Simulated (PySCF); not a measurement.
Al(H)3(OH2) (AlH5O), SMILES O.[AlH3] (of its parts, which are bonded in the computed structure), neutral, multiplicity 1.

Coordinates come from a TPSSh-D3(BJ)/def2-TZVP optimisation.

Method: TDA-B3LYP/def2-TZVPD (PySCF).

Vertical excitations. Isolated molecule, no solvent. State labels are in the subgroup Cs.

```
state  symmetry  energy (eV)  λ (nm)      f                                                main pairs
-----  --------  -----------  ------  -----  --------------------------------------------------------
S1           A'         5.14     241  0.005                                            HOMO→LUMO 99 %
S2           A"         5.25     236  0.006                                          HOMO−1→LUMO 99 %
S3           A'         6.94     179  0.009                                          HOMO→LUMO+1 97 %
S4           A"         7.12     174  0.011                                        HOMO−1→LUMO+1 85 %
S5           A"         7.17     173  0.008                                          HOMO→LUMO+2 89 %
S6           A'         7.29     170  0.028                                        HOMO−1→LUMO+2 94 %
S7           A'         7.41     167  0.083                                          HOMO→LUMO+3 93 %
S8           A"         7.49     166  0.015  HOMO→LUMO+5 42 %, HOMO−1→LUMO+4 39 %, HOMO−1→LUMO+3 15 %
S9           A"         7.58     164  0.095                    HOMO−1→LUMO+3 73 %, HOMO−1→LUMO+4 25 %
S10          A'         7.70     161  0.133                                          HOMO−2→LUMO 94 %
T1           A'         4.98     249      0                                            HOMO→LUMO 96 %
T2           A"         5.07     245      0                                          HOMO−1→LUMO 96 %
T3           A'         6.58     188      0                                          HOMO→LUMO+1 84 %
T4           A"         6.70     185      0                                        HOMO−1→LUMO+1 84 %
```
Triplets are in the Tamm–Dancoff approximation.
